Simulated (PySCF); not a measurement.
Isomers of C9H18, from PBE0-D3(BJ)/def2-SVP geometry optimisation, gas phase (PySCF 2.14.0). One conformer each, no zero-point energy, no frequencies.

Question: Which isomer lies lower at this level?
A. `[CH3:1][CH:2]1[CH2:3][CH2:4][CH2:5][CH2:6][CH2:7][CH2:8][CH2:9]1` with C1–C2–C3–C4 -62°, C2–C3–C4–C5 -64°, C3–C4–C5–C6 -46°, C4–C5–C6–C7 100°: A = 2110, B = 1407, C = 1011 MHz, dipole 0.08 D
B. `[CH3:1][CH2:2][CH2:3][CH:4]1[CH2:5][CH2:6][CH2:7][CH2:8][CH2:9]1` with C1–C2–C3–C4 175°, C2–C3–C4–C5 -172°, C3–C4–C5–C6 180°, C4–C5–C6–C7 55°, C5–C6–C7–C8 -55°, C6–C7–C8–C9 55°: A = 3745, B = 772.0, C = 677.7 MHz, dipole 0.08 D

Answer: B. That is `CCCC1CCCCC1`, 9.0 kcal/mol below the other.

```csv
SMILES,mapped SMILES,E (Eh),relative (kcal/mol),relative (kJ/mol),dipole (D)
CCCC1CCCCC1,[CH3:1][CH2:2][CH2:3][CH:4]1[CH2:5][CH2:6][CH2:7][CH2:8][CH2:9]1,-353.15836,0.0,0.0,0.08
CC1CCCCCCC1,[CH3:1][CH:2]1[CH2:3][CH2:4][CH2:5][CH2:6][CH2:7][CH2:8][CH2:9]1,-353.14401,9.0,37.7,0.08
```

Cost: of two timed runs behind this (PBE0-D3(BJ)/def2-SVP geometry optimisation; inputs of 27 atoms), the shorter took 1.8 min of wall time and the longer 2.3 min, on one thread (processor not recorded).
